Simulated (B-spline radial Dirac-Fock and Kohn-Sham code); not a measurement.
How core holes in Md²⁺ decay

System: Md²⁺, 1s2 2s2 2p6 3s2 3p6 3d10 4s2 4p6 4d10 4f14 5s2 5p6 5d10 5f13 6s2 6p6, inside a Watson sphere of charge -2 and radius 1.6 Å (a model of the Madelung potential; inside it an electron's potential energy is raised by 18.0 eV).

Calculated with a B-spline atomic structure program, using a relativistic independent-particle model: LDA orbitals of the hole state, radiative multipoles to third order, Auger rates from the Coulomb interaction with a continuum orbital, Dirac-Fock energies.

Partial widths are in eV. Coster-Kronig decay leaves a hole in the same principal shell; its rates are the weakest part of the model, often 1.5 to 2.5 times too large and more for N holes. Holes without an open Auger channel, or with an unreliable SCF state, are not listed.

| hole | radiative | Auger | Coster-Kronig | total | fluorescence yield | lifetime (fs) |
| --- | --- | --- | --- | --- | --- | --- |
| K (1s) | 132 | 2.47 | 0 | 134 | 0.982 | 0.00491 |
| L1 (2s) | 4.00 | 2.38 | 11.3 | 17.7 | 0.226 | 0.0373 |
| L2 (2p1/2) | 6.75 | 3.16 | 2.64 | 12.6 | 0.538 | 0.0524 |
| L3 (2p3/2) | 5.53 | 5.10 | 0 | 10.6 | ? | ? |
| M1 (3s) | 0.209 | 1.88 | 19.7 | 21.8 | 0.00959 | 0.0302 |
| M2 (3p1/2) | 0.217 | 1.97 | 14.7 | 16.9 | 0.0128 | 0.0389 |
| M3 (3p3/2) | 0.245 | 2.99 | 9.18 | 12.4 | 0.0197 | 0.0530 |
| M4 (3d3/2) | 0.342 | 4.16 | 0.494 | 5.00 | 0.0686 | 0.132 |
| M5 (3d5/2) | 0.312 | 4.50 | 0 | 4.81 | 0.0649 | 0.137 |
| N1 (4s) | 0.0147 | 0.628 | 15.5 | 16.2 | 0.000907 | 0.0407 |
| N2 (4p1/2) | 0.0173 | 0.672 | 11.8 | 12.5 | 0.00139 | 0.0526 |
| N3 (4p3/2) | 0.0115 | 0.782 | 9.31 | 10.1 | 0.00114 | 0.0652 |
| N4 (4d3/2) | 0.00825 | 0.932 | 5.41 | 6.35 | 0.00130 | 0.104 |
| N5 (4d5/2) | 0.00641 | 1.07 | 5.90 | 6.97 | 0.000920 | 0.0944 |

Q: What are the fluorescence yield and the lifetime of the L3 (2p3/2) hole?

A: The yield is the radiative width over the total, 0.520, and the lifetime is ħ/Γ = 0.0619 fs.
